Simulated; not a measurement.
The numbers below are computed, except where a source is named.
Task: These are the eigenvalues of the occupied orbitals of an atom or ion with whole-number occupations (eV). Level of theory: scalar-relativistic Kohn-Sham, exchange-only LDA, spin-polarised, spherical densities, point nucleus (a radial shooting solver on a logarithmic mesh with Libxc functionals).

orbital  eigenvalue
1s down   -146744.2
1s up     -146744.2
2s up     -28602.17
2s down   -28602.09
2p up     -22851.22
2p down   -22851.14
3s up     -7549.685
3s down   -7548.471
3p up     -5989.250
3p down   -5987.965
3d up     -4840.676
3d down   -4839.622
4s up     -2140.429
4s down   -2139.529
4p up     -1633.315
4p down   -1632.468
4d up     -1196.022
4d down   -1195.078
4f up     -756.8796
4f down   -755.5831
5s up     -617.7235
5s down   -613.8309
5p up     -452.9017
5p down   -448.1852
5d up     -299.6245
5d down   -294.4497
6s up     -201.7977
6s down   -197.7623
5f up     -154.7037
6p up     -153.5802
6p down   -150.6471

Which element is it, and in what charge state? The configuration may be excited. Open shells, if any, are filled with parallel spins first.

Result: Z = 101, mendelevium, charge +9: Md9+ in [Rn] 5f6. The list shows which subshells hold electrons but not how many an open one holds; the 1s level, -5392.7 hartree, gives Z - s = 103.9 by -(Z - s)^2/2, which with screening and relativity narrows Z to a few neighbours, and the depths of the outer levels then fix element, charge and occupations together.

The run behind this needed 0.33 s on one thread (processor not recorded).
